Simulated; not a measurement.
Reactions of CH6FGeN, SMILES `[CH3][GeH]([NH2])[F]`.

Program: an electronic-structure code. Geometries: PBE0-D4/def2-TZVP. ΔE: electronic, gas phase. CBS: MP2 limit from def2 TZ/QZ plus the TZ coupled-cluster correction, frozen cores. This one scheme is used for every species. DFT in def2-TZVPP. B3LYP here is the variant with VWN-RPA as its local correlation; programs differ in this. For Br, Ga, Ge, Se outer-core shells are correlated without core-valence functions, which leaves a few kJ/mol of doubt a bond. Scalar relativity is left out up to krypton. One conformer a species, not always the lowest.

```tsv
reaction	B3LYP-D4 (kJ/mol)	CCSD/CBS(def2) (kJ/mol)	r2SCAN-D4 (kJ/mol)
`[CH3][GeH]([NH2])[F]` + HCl → `[CH3][GeH]([F])[Cl]` + NH₃	-64	-59	-66
`[CH3][GeH]([NH2])[F]` + `N[SiH](N)Cl` → `[CH3][GeH]([NH2])[NH2]` + `N[SiH](F)Cl`	-3	-9	-4
`[CH3][GeH]([NH2])[F]` + `N[SiH](N)O` → `CN[SiH](N)O` + `[NH2][GeH2][F]`	79	87	85
`[CH3][GeH]([NH2])[F]` + `CC(C)(C)N` → `[CH3][GeH]([F])[NH]C(C)(C)C` + NH₃	-3	-2	-1
`[CH3][GeH]([NH2])[F]` + `F[SiH2][GaH2]` → `[CH3][GeH]([F])[SiH2]F` + `[NH2][GaH2]`	-27	-25	-28
`[CH3][GeH]([NH2])[F]` + `NC[SeH]` → `C[Se]CN` + `[NH2][GeH2][F]`	25	34	26
`[CH3][GeH]([NH2])[F]` + `C=CC(O)=S` → `[NH2][GeH]([OH])[F]` + `C=CC(C)=S`	-18	-28	-12
`[CH3][GeH]([NH2])[F]` + `[Cl][Ge][Br]` → `[NH2][GeH]([F])[Cl]` + `[CH3][Ge][Br]`	62	55	59
```

Q: Give the CCSD(T)/CBS values in the same order. (Best estimate.)

A: Computed: -59, -10, 88, -5, -27, 32, -26, 57 kJ/mol.

Largest T1 diagnostic: 0.018, for `C=CC(O)=S`.

Wall times of runs on species here (2 to 22 atoms): PBE0-D4/def2-TZVPP single point (23 runs), 0.2 to 7 s each on 2 to 6 threads, plus one NVIDIA H100 GPU for one of the runs; PBE0-D4/def2-TZVP vibrational analysis (17 runs), 1.5 s to 5.1 min each on 2 to 4 threads. They ran on various AMD EPYC, Arm Neoverse and Intel Xeon processors (where recorded). Some hosts and some GPUs were shared with other jobs. The program was a development build.
